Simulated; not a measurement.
The numbers below are computed, except where a source is named.
All-electron atom: neutral rutherfordium in [Rn] 5f14 6d1 7s2 7p1 (not the ground configuration).

Level of theory: Dirac Kohn-Sham, PBEsol, spin-unpolarised, spherical densities, point nucleus; open shells are shared between the two j in proportion to 2j + 1 (a radial shooting solver on a logarithmic mesh with Libxc functionals).

Energy parts (eV):
| part | energy |
|---|---|
| total | -1054983.31 |
| kinetic | 1415588.29 |
| electron-nucleus | -2839227.24 |
| Hartree | 384920.16 |
| exchange-correlation | -16264.52 |

Orbitals (lengths in bohr, moments of r in powers of bohr):
orbital      occ.  eigenvalue (eV)      <r^2>
1s1/2           2        -157738.9  0.0001799
2s1/2           2        -30947.53   0.002596
2p1/2           2        -29926.98   0.001734
2p3/2           4        -22720.21   0.002889
3s1/2           2        -8105.359    0.01697
3p1/2           2        -7647.544    0.01505
3p3/2           4        -5934.161    0.02106
3d3/2           4        -5257.589    0.01555
3d5/2           6        -4940.287    0.01710
4s1/2           2        -2209.844    0.07697
4p1/2           2        -1997.708    0.07569
4p3/2           4        -1524.343     0.1008
4d3/2           4        -1203.119    0.09717
4d5/2           6        -1121.496     0.1046
4f5/2           6        -698.1775    0.09262
4f7/2           8        -674.9832    0.09598
5s1/2           2        -525.4829     0.3083
5p1/2           2        -436.2831     0.3264
5p3/2           4        -309.1520     0.4351
5d3/2           4        -182.1240     0.5148
5d5/2           6        -163.6322     0.5581
6s1/2           2         -79.8998      1.455
6p1/2           2         -52.3051      1.780
6p3/2           4         -31.6676      2.648
5f5/2           6         -21.5012      1.037
5f7/2           8         -18.5154      1.111
7s1/2           2          -7.3568      11.19
6d3/2         0.4          -4.6702      7.195
6d5/2         0.6          -3.6323      8.683
7p1/2    0.333333          -3.0608      19.35
7p3/2    0.666667          -1.7339      31.35

The highest occupied level is 7p3/2 at -1.734 eV. Summed over all electrons, <r^2> = 101.8 bohr^2, which gives a Langevin (diamagnetic) susceptibility term of -80.6 x 10^-6 cm^3/mol. The density falls to 0.001 e/bohr^3 at r = 5.21 bohr.

The calculation behind this needed 0.25 s of wall time on one thread (processor not recorded).
